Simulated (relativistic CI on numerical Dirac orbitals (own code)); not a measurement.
## What each ingredient does to the levels of Mc XXXVIII

Base calculation: Dirac-Coulomb-Breit CI, orbitals from a KLI potential per configuration, a model potential for QED, unscaled Slater integrals.

CI space (outside the closed core [Kr] 4d10 4f14): 5s2 5p6 5d10, 5s2 5p6 5d9 5f, 5s2 5p6 5d9 6s, 5s2 5p6 5d9 5g, 5s2 5p5 5d10 5f, 5s2 5p6 5d9 6p, 5s2 5p5 5d10 5g, 5s 5p6 5d10 5f, 5s2 5p6 5d9 6d, 5s2 5p5 5d10 6s, 5s 5p6 5d10 5g, 5s2 5p6 5d9 6f, 5s2 5p6 5d9 7s, 5s2 5p5 5d10 6p, 5s2 5p6 5d9 7p, 5s2 5p6 5d9 6g, 5p6 5d10 5f2, 5p6 5d9 5f3, 5p6 5d9 5f2 6s, 5p6 5d9 5f2 5g, 5p5 5d10 5f3, 5p6 5d9 5f2 6p, 5p5 5d10 5f2 5g. Double excitations out of closed p, d and f shells are left out; levels of such configurations are missing from the list, as are those of other unlisted configurations, and high levels can miss mixing partners. These lack a partner that the ground configuration has and come out too high: 5s2 5p6 5d9 6d, 5s2 5p5 5d10 6s, 5s2 5p6 5d9 6f, 5s2 5p6 5d9 7s, 5s2 5p5 5d10 6p.

Variants: (1) valence Slater integrals scaled by 0.9; (2) Breit term removed. Shifts of the energy above 5s2 5p6 5d10 1S_0, in eV, for the lowest level and the first level of each name with at least 55 % of one term (blank where a level changes its place among those of its configuration and J or its character, or is not in the variant):

| Level | Base | Δ(1) | Δ(2) |
| --- | --- | --- | --- |
| 5s2 5p6 5d10 1S_0 | 0.000 | 0.000 | 0.000 |
| 5s2 5p6 5d9 5f 3P°_0 | 210.041 | +0.925 | +0.306 |
| 5s2 5p6 5d9 5f 3P°_1 | 213.053 | +0.697 | +0.368 |
| 5s2 5p6 5d9 5f 3H°_5 | 216.316 | +0.313 | +0.427 |
| 5s2 5p6 5d9 5f 3F°_3 | 219.327 | +0.027 | +0.385 |
| 5s2 5p6 5d9 5f 3H°_6 | 225.697 | +0.476 | +0.743 |
| 5s2 5p6 5d9 5f 3F°_4 | 230.120 | +0.024 | +0.693 |
| 5s2 5p6 5d9 5f 3G°_5 | 231.752 | -0.144 | +0.701 |
| 5s2 5p6 5d9 5f 3D°_1 | 240.694 | -0.181 | +0.725 |
| 5s2 5p6 5d9 5f 3H°_4 | 258.944 | +0.360 | +1.046 |
| 5s2 5p6 5d9 6s 3D_3 | 259.628 | +0.107 | -0.550 |
| 5s2 5p6 5d9 6s 1D_2 | 261.254 | -0.042 | -0.546 |
| 5s2 5p6 5d9 5f 3G°_3 | 265.418 | -0.285 | +1.010 |
| 5s2 5p6 5d9 5f 1P°_1 | 297.068 | -4.307 | +0.955 |
| 5s2 5p6 5d9 6s 3D_1 | 303.421 | +0.096 | +0.071 |
| 5s2 5p6 5d9 6s 3D_2 | 304.530 | -0.025 | +0.087 |
| 5s2 5p6 5d9 6p 3F°_2 | 360.968 | +0.230 | -0.671 |
| 5s2 5p6 5d9 6p 3F°_4 | 433.640 | +0.050 | -0.132 |
| 5s2 5p6 5d9 6p 1P°_1 | 434.387 | +0.038 | -0.116 |
| 5s2 5p5 5d10 5f 3D_1 | 435.618 | +2.044 | +1.129 |
| 5s2 5p6 5d9 6p 3D°_3 | 436.581 | -0.247 | -0.138 |
| 5s2 5p5 5d10 5f 3G_5 | 454.967 | +0.881 | +1.434 |

At this charge energies of transitions that change n are usually good to better than 1 %, and those within a shell (Δn = 0) to a few per cent.

Ionisation energy from the two ground configurations alone: base 1364.33 eV; Breit term removed 1365.16 eV.

LS names give the leading component of a level, which can be under half, so a name can repeat, a term be missing and a line seem to break the LS rules.

Cost: 3 timed runs behind this took 4.4 to 5.3 s of wall time each, on one thread of Arm Neoverse V1. The hosts were shared with other jobs, which can slow a run.
